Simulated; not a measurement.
Results of a calculation; reference values are marked as such.
Ionisation ladder of curium, from Cm I to Cm XXII. Each ion is in the ground configuration listed by NIST, and IE = E(next ion) - E(this ion). Code: a radial shooting solver on a logarithmic mesh with Libxc functionals. Model: scalar-relativistic Kohn-Sham, BLYP, spin-polarised, spherical densities, finite nucleus; open shells are filled with parallel spins first (spin-orbit coupling, left out, can overturn this in heavy ions); Fermi nuclear charge, rms radius 5.8153 fm.

Cm I: configuration [Rn] 5f7 6d1 7s2; IE, Delta-SCF (eV) 5.461; <r> HOMO (bohr) 3.09; IE, NIST (eV) 5.992; kind exp.; error (eV) -0.531
Cm II: configuration [Rn] 5f7 7s2; IE, Delta-SCF (eV) 12.235; <r> HOMO (bohr) 3.53; IE, NIST (eV) 12.4; kind semi-emp.; error (eV) -0.165
Cm III: configuration [Rn] 5f8; IE, Delta-SCF (eV) 21.263; <r> HOMO (bohr) 1.31; IE, NIST (eV) 20.1; kind semi-emp.; error (eV) +1.163
Cm IV: configuration [Rn] 5f7; IE, Delta-SCF (eV) 39.605; <r> HOMO (bohr) 1.19; IE, NIST (eV) 37.7; kind semi-emp.; error (eV) +1.905
Cm V: configuration [Rn] 5f6; IE, Delta-SCF (eV) 55.628; <r> HOMO (bohr) 1.14; IE, NIST (eV) 51; kind theory; error (eV) +4.628
Cm VI: configuration [Rn] 5f5; IE, Delta-SCF (eV) 72.777; <r> HOMO (bohr) 1.10; IE, NIST (eV) 69; kind theory; error (eV) +3.677
Cm VII: configuration [Rn] 5f4; IE, Delta-SCF (eV) 106.54; <r> HOMO (bohr) 1.06; IE, NIST (eV) 97; kind theory; error (eV) +9.5
Cm VIII: configuration [Hg] 5f5 6p4; IE, Delta-SCF (eV) 110.25; <r> HOMO (bohr) 1.07; IE, NIST (eV) 112; kind theory; error (eV) -1.8
Cm IX: configuration [Hg] 5f5 6p3; IE, Delta-SCF (eV) 129.72; <r> HOMO (bohr) 1.05; IE, NIST (eV) 128; kind theory; error (eV) +1.7
Cm X: configuration [Hg] 5f5 6p2; IE, Delta-SCF (eV) 138.32; <r> HOMO (bohr) 1.04; IE, NIST (eV) 144; kind theory; error (eV) -5.7
Cm XI: configuration [Hg] 5f4 6p2; IE, Delta-SCF (eV) 158.96; <r> HOMO (bohr) 1.01; IE, NIST (eV) 167; kind theory; error (eV) -8.0
Cm XII: configuration [Hg] 5f3 6p2; IE, Delta-SCF (eV) 180.34; <r> HOMO (bohr) 0.985; IE, NIST (eV) 190; kind theory; error (eV) -9.7
Cm XIII: configuration [Hg] 5f2 6p2; IE, Delta-SCF (eV) 202.41; <r> HOMO (bohr) 1.36; IE, NIST (eV) 213; kind theory; error (eV) -10.6
Cm XIV: configuration [Hg] 5f1 6p2; IE, Delta-SCF (eV) 216.97; <r> HOMO (bohr) 1.34; IE, NIST (eV) 235; kind theory; error (eV) -18.0
Cm XV: configuration [Hg] 5f1 6p1; IE, Delta-SCF (eV) 233.50; <r> HOMO (bohr) 1.32; IE, NIST (eV) 253; kind theory; error (eV) -19.5
Cm XVI: configuration [Hg] 5f1; IE, Delta-SCF (eV) 263.95; <r> HOMO (bohr) 0.920; IE, NIST (eV) 272; kind theory; error (eV) -8.1
Cm XVII: configuration [Hg]; IE, Delta-SCF (eV) 316.61; <r> HOMO (bohr) 1.14; IE, NIST (eV) 311; kind theory; error (eV) +5.6
Cm XVIII: configuration [Xe] 4f14 5d10 6s1; IE, Delta-SCF (eV) 337.55; <r> HOMO (bohr) 1.13; IE, NIST (eV) 332; kind theory; error (eV) +5.5
Cm XIX: configuration [Xe] 4f14 5d10; IE, Delta-SCF (eV) 465.88; <r> HOMO (bohr) 0.754; IE, NIST (eV) 460; kind theory; error (eV) +5.9
Cm XX: configuration [Xe] 4f14 5d9; IE, Delta-SCF (eV) 494.91; <r> HOMO (bohr) 0.746; IE, NIST (eV) 489; kind theory; error (eV) +5.9
Cm XXI: configuration [Xe] 4f14 5d8; IE, Delta-SCF (eV) 524.26; <r> HOMO (bohr) 0.739; IE, NIST (eV) 518; kind theory; error (eV) +6.3
Cm XXII: configuration [Xe] 4f14 5d7; IE, Delta-SCF (eV) 553.90; <r> HOMO (bohr) 0.732; IE, NIST (eV) 550; kind theory; error (eV) +3.9

Reference values: NIST Atomic Spectra Database (exp. = measured, semi-emp. = semi-empirical, theory = theoretical value adopted there). Errors are taken from the NIST values before rounding. The ionisation energy per charge of the ion left behind rises most, in proportion, at Cm IV ([Rn] 5f7), from 7.088 to 9.901 eV. Against the entries that are not theoretical the mean signed error is +0.2 % and the largest -8.9 %. Open shells are spherical and high-spin; term and fine-structure splittings are not resolved. Spin-orbit splitting is averaged out at the scalar-relativistic level.

Run times: 23 timed runs behind this took 0.31 to 0.41 s of wall time each (median 0.36 s), on one thread (processor not recorded).
